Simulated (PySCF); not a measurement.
BF2, charge +1, singlet, at a GFN2-xTB geometry (a state made from the parent by changing its charge); CCSD/pcseg-1 (PySCF).

PySCF was given this input:
```python
from pyscf import gto, scf, cc

mol = gto.Mole()
mol.atom = '''
    F    -0.00000000   -0.00000000   -1.21895791
    B     0.00000000    0.00000000    0.00000000
    F     0.00000000    0.00000000    1.21895791
'''
mol.basis = 'pcseg-1'
mol.charge = 1
mol.verbose = 3
mol.build()

mf = scf.RHF(mol)
mf.kernel()

mycc = cc.CCSD(mf)
mycc.kernel()
print('E(CCSD) = %.10f' % mycc.e_tot)
mf.analyze()
```

It wrote (shortened):

```
converged SCF energy = -223.237861122306
E(CCSD) = -223.6722553243344  E_corr = -0.4343942020283508
E(CCSD) = -223.6722553243
**** MO energy ****
MO #1   energy= -26.6944813706713  occ= 2
MO #2   energy= -26.694465614755   occ= 2
MO #3   energy= -8.17198603422056  occ= 2
MO #4   energy= -2.0540579158477   occ= 2
MO #5   energy= -2.05032402602293  occ= 2
MO #6   energy= -1.18767790997011  occ= 2
MO #7   energy= -1.17821537013355  occ= 2
MO #8   energy= -1.10644568797262  occ= 2
MO #9   energy= -1.10644568797261  occ= 2
MO #10  energy= -1.04924544851551  occ= 2
MO #11  energy= -1.04924544851551  occ= 2
MO #12  energy= -0.169841098622982 occ= 0
MO #13  energy= -0.139152137043379 occ= 0
MO #14  energy= -0.139152137043374 occ= 0
MO #15  energy= 0.0497765644769541 occ= 0
MO #16  energy= 0.105514138036306  occ= 0
MO #17  energy= 0.105514138036308  occ= 0
MO #18  energy= 0.324777753232978  occ= 0
MO #19  energy= 0.763820567901733  occ= 0
 ** Mulliken atomic charges  **
charge of    0F =     -0.13034
charge of    1B =      1.26068
charge of    2F =     -0.13034

WARN: System has nonzero charge 1; the dipole moment is origin-dependent.
Location of origin: [0. 0. 0.]

Dipole moment(X, Y, Z, Debye): -0.00000, -0.00000, -0.00000
```
